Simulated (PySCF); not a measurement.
## Electron correlation in Db⁶¹⁺ (dubnium, charge +61)

Starting occupation: [Kr] 4d8, 4d3/2 with m_j = -3/2, -1/2, +1/2, +3/2, 4d5/2 with m_j = -1/2, +1/2, +3/2, +5/2. Calculation: PySCF 2.14, in an even-tempered Gaussian basis (16 s from 11 bohr⁻², ratio 2.8; 14 p from 14 bohr⁻², ratio 2.8; 9 d from 14 bohr⁻², ratio 2.8; 3 f from 58 bohr⁻², ratio 3); X2C-1e with screened-nucleus spin-orbit coupling, Gaussian nucleus. Frozen: [Ar] 3d10; 16 electrons correlated; the 88 highest virtual spinors left out.

MP2 pair energies summed by pair of shells (mhartree):

| pair | energy | share (%) |
| --- | --- | --- |
| 4d3/2-4d5/2 | -61.17 | 19.0 |
| 4d5/2-4p3/2 | -49.02 | 15.3 |
| 4d3/2-4p3/2 | -43.62 | 13.6 |
| 4d3/2-4d3/2 | -31.25 | 9.7 |
| 4d5/2-4d5/2 | -23.48 | 7.3 |
| 4p1/2-4p3/2 | -15.50 | 4.8 |
| 4d3/2-4s1/2 | -14.38 | 4.5 |
| 4d5/2-4p1/2 | -14.28 | 4.4 |
| 4d5/2-4s1/2 | -13.99 | 4.4 |
| 4d3/2-4p1/2 | -13.76 | 4.3 |
| 4p3/2-4p3/2 | -13.00 | 4.0 |
| 4p3/2-4s1/2 | -12.74 | 4.0 |
| 4p1/2-4s1/2 | -7.12 | 2.2 |
| 4p1/2-4p1/2 | -4.56 | 1.4 |
| 4s1/2-4s1/2 | -3.50 | 1.1 |

Total MP2 correlation energy: -321.39 mhartree.

At this charge the one-electron X2C treatment keeps the bare 1/r₁₂, with no two-electron picture change or Breit term. The effect here is smaller than on the frozen 1s shell.

The PySCF run behind this took 1.1 s of wall time on one thread of Intel Xeon Platinum 8375C. The host was shared with other jobs, which can slow a run. Work shared with other runs, such as the integrals, isn't counted.
